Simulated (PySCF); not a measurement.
C8H9, charge +1, singlet, geometry from GFN2-xTB (a state made from the parent by changing its charge); PySCF with R2SCAN/STO-3G.

Here is a job for PySCF.
```python
from pyscf import gto, scf, dft

mol = gto.Mole()
mol.atom = '''
    C     2.558238   -0.823924    0.269370
    C     1.224628   -0.198242    0.069272
    C     1.215869    1.172678   -0.337744
    C    -0.032208    1.570285   -0.467348
    C    -1.262946    1.120023   -0.343658
    C    -1.215568   -0.249405    0.065370
    C    -2.522096   -0.933599    0.252149
    C     0.017475   -0.853489    0.254786
    H     3.153530   -0.770182   -0.641084
    H     3.111224   -0.311510    1.055839
    H     2.444670   -1.867921    0.549282
    H     2.129903    1.716148   -0.489379
    H    -2.198330    1.623206   -0.503894
    H    -2.367235   -1.942829    0.624524
    H    -3.148692   -0.392996    0.959833
    H    -3.064062   -0.991403   -0.691389
    H     0.038641   -1.888476    0.563095
'''
mol.basis = 'sto-3g'
mol.charge = 1
mol.spin = 0
mol.verbose = 4
mol.build()

mf = dft.RKS(mol)
mf.xc = 'r2scan'
mf.kernel()
```

Output, abridged:

```
PySCF version 2.14.0

[INPUT] verbose = 4
[INPUT] num. atoms = 17
[INPUT] num. electrons = 56
[INPUT] charge = 1
[INPUT] spin (= nelec alpha-beta = 2S) = 0
[INPUT] symmetry False subgroup None
[INPUT] Mole.unit = angstrom
[INPUT] Symbol           X                Y                Z      unit          X                Y                Z       unit  Magmom
[INPUT]  1 C      2.558238000000  -0.823924000000   0.269370000000 AA    4.834369181455  -1.556990707456   0.509035526174 Bohr   0.0
[INPUT]  2 C      1.224628000000  -0.198242000000   0.069272000000 AA    2.314211524474  -0.374623086386   0.130905108101 Bohr   0.0
[INPUT]  3 C      1.215869000000   1.172678000000  -0.337744000000 AA    2.297659413349   2.216040252303  -0.638243660215 Bohr   0.0
[INPUT]  4 C     -0.032208000000   1.570285000000  -0.467348000000 AA   -0.060864299020   2.967408587513  -0.883159724863 Bohr   0.0
[INPUT]  5 C     -1.262946000000   1.120023000000  -0.343658000000 AA   -2.386622050115   2.116536723214  -0.649419500516 Bohr   0.0
[INPUT]  6 C     -1.215568000000  -0.249405000000   0.065370000000 AA   -2.297090605785  -0.471307144097   0.123531396763 Bohr   0.0
[INPUT]  7 C     -2.522096000000  -0.933599000000   0.252149000000 AA   -4.766070699861  -1.764246420168   0.476492552583 Bohr   0.0
[INPUT]  8 C      0.017475000000  -0.853489000000   0.254786000000 AA    0.033022964027  -1.612860460329   0.481475760373 Bohr   0.0
[INPUT]  9 H      3.153530000000  -0.770182000000  -0.641084000000 AA    5.959308025600  -1.455433046070  -1.211473182841 Bohr   0.0
[INPUT] 10 H      3.111224000000  -0.311510000000   1.055839000000 AA    5.879361272174  -0.588668585063   1.995246541635 Bohr   0.0
[INPUT] 11 H      2.444670000000  -1.867921000000   0.549282000000 AA    4.619756764940  -3.529859112324   1.037992545153 Bohr   0.0
[INPUT] 12 H      2.129903000000   1.716148000000  -0.489379000000 AA    4.024933341889   3.243049709220  -0.924792281114 Bohr   0.0
[INPUT] 13 H     -2.198330000000   1.623206000000  -0.503894000000 AA   -4.154241631415   3.067414783751  -0.952221655812 Bohr   0.0
[INPUT] 14 H     -2.367235000000  -1.942829000000   0.624524000000 AA   -4.473425822485  -3.671414716863   1.180179318218 Bohr   0.0
[INPUT] 15 H     -3.148692000000  -0.392996000000   0.959833000000 AA   -5.950165530609  -0.742654808050   1.813821495320 Bohr   0.0
[INPUT] 16 H     -3.064062000000  -0.991403000000  -0.691389000000 AA   -5.790238008687  -1.873480149072  -1.306535855537 Bohr   0.0
[INPUT] 17 H      0.038641000000  -1.888476000000   0.563095000000 AA    0.073020907179  -3.568702432814   1.064095332112 Bohr   0.0

nuclear repulsion = 334.228387775672
number of shells = 33
number of NR pGTOs = 147
number of NR cGTOs = 49
basis = sto-3g
ecp = {}

******** <class 'pyscf.dft.rks.RKS'> ********
method = RKS
initial guess = minao
damping factor = 0
level_shift factor = 0
DIIS = <class 'pyscf.scf.diis.CDIIS'>
diis_start_cycle = 1
diis_space = 8
diis_damp = 0
SCF conv_tol = 1e-09
SCF conv_tol_grad = None
SCF max_cycles = 50
direct_scf = True
direct_scf_tol = 1e-13
XC library pyscf.dft.libxc version 7.1.2
    S. Lehtola, C. Steigemann, M. J. T. Oliveira, and M. A. L. Marques,  SoftwareX 7, 1–5 (2018)
XC functionals = r2scan
    J. W. Furness, A. D. Kaplan, J. Ning, J. P. Perdew, and J. Sun,  J. Phys. Chem. Lett. 11, 8208–8215 (2020)
    J. W. Furness, A. D. Kaplan, J. Ning, J. P. Perdew, and J. Sun,  J. Phys. Chem. Lett. 11, 9248–9248 (2020)
    J. W. Furness, A. D. Kaplan, J. Ning, J. P. Perdew, and J. Sun,  J. Phys. Chem. Lett. 11, 8208–8215 (2020)
    J. W. Furness, A. D. Kaplan, J. Ning, J. P. Perdew, and J. Sun,  J. Phys. Chem. Lett. 11, 9248–9248 (2020)
radial grids:
    Treutler-Ahlrichs [JCP 102, 346 (1995); DOI:10.1063/1.469408] (M4) radial grids

becke partition: Becke, JCP 88, 2547 (1988); DOI:10.1063/1.454033
pruning grids: <function nwchem_prune>
grids dens level: 3
symmetrized grids: False
atomic radii adjust function: <function treutler_atomic_radii_adjust>
small_rho_cutoff = 0
Set gradient conv threshold to 3.16228e-05
Initial guess from minao.
tot grids = 201216
init E= -307.445984653094
  HOMO = -0.254912236515571  LUMO = -0.14289687788702  gap/eV = 3.04809
cycle= 1 E= -305.970787526303  delta_E= 1.48  |g|= 0.353  |ddm|= 5.64
  HOMO = -0.409861050876007  LUMO = -0.403801795437737  gap/eV = 0.16488
cycle= 2 E= -304.905983343887  delta_E= 1.06  |g|=  1.3  |ddm|=  3.1
  HOMO = -0.398920088727332  LUMO = -0.315694634457431  gap/eV = 2.26468
cycle= 3 E= -305.993333509376  delta_E= -1.09  |g|= 0.256  |ddm|= 3.05
  HOMO = -0.398247089535114  LUMO = -0.31980364504564  gap/eV = 2.13455
cycle= 4 E= -306.016378391297  delta_E= -0.023  |g|= 0.0845  |ddm|= 0.388
  HOMO = -0.396009832674098  LUMO = -0.333307452808603  gap/eV = 1.70622
cycle= 5 E= -306.018051266216  delta_E= -0.00167  |g|= 0.0499  |ddm|= 0.165
  HOMO = -0.39944476364685  LUMO = -0.335019685729738  gap/eV = 1.75310
cycle= 6 E= -306.018849133074  delta_E= -0.000798  |g|= 0.00766  |ddm|= 0.0729
  HOMO = -0.399645980772762  LUMO = -0.33423566658406  gap/eV = 1.77991
cycle= 7 E= -306.018869114586  delta_E= -2e-05  |g|= 0.00319  |ddm|= 0.0126
  HOMO = -0.399394919993371  LUMO = -0.334157341763049  gap/eV = 1.77520
cycle= 8 E= -306.018872288593  delta_E= -3.17e-06  |g|= 0.000379  |ddm|= 0.00434
  HOMO = -0.399363572742812  LUMO = -0.334106078834049  gap/eV = 1.77575
cycle= 9 E= -306.018872331514  delta_E= -4.29e-08  |g|= 0.000119  |ddm|= 0.00059
  HOMO = -0.399375190649131  LUMO = -0.334122318838926  gap/eV = 1.77562
cycle= 10 E= -306.0188723334  delta_E= -1.89e-09  |g|= 9.64e-05  |ddm|= 0.000271
  HOMO = -0.399378484255339  LUMO = -0.334124530219181  gap/eV = 1.77565
cycle= 11 E= -306.0188723367  delta_E= -3.3e-09  |g|= 8.91e-06  |ddm|= 0.000133
  HOMO = -0.399378034675719  LUMO = -0.334123798068812  gap/eV = 1.77566
cycle= 12 E= -306.018872336726  delta_E= -2.63e-11  |g|= 6.3e-07  |ddm|= 1.3e-05
  HOMO = -0.399378048358393  LUMO = -0.334123697491727  gap/eV = 1.77566
Extra cycle  E= -306.018872336726  delta_E= 2.27e-13  |g|= 1.41e-06  |ddm|= 2.84e-06
converged SCF energy = -306.018872336726
```
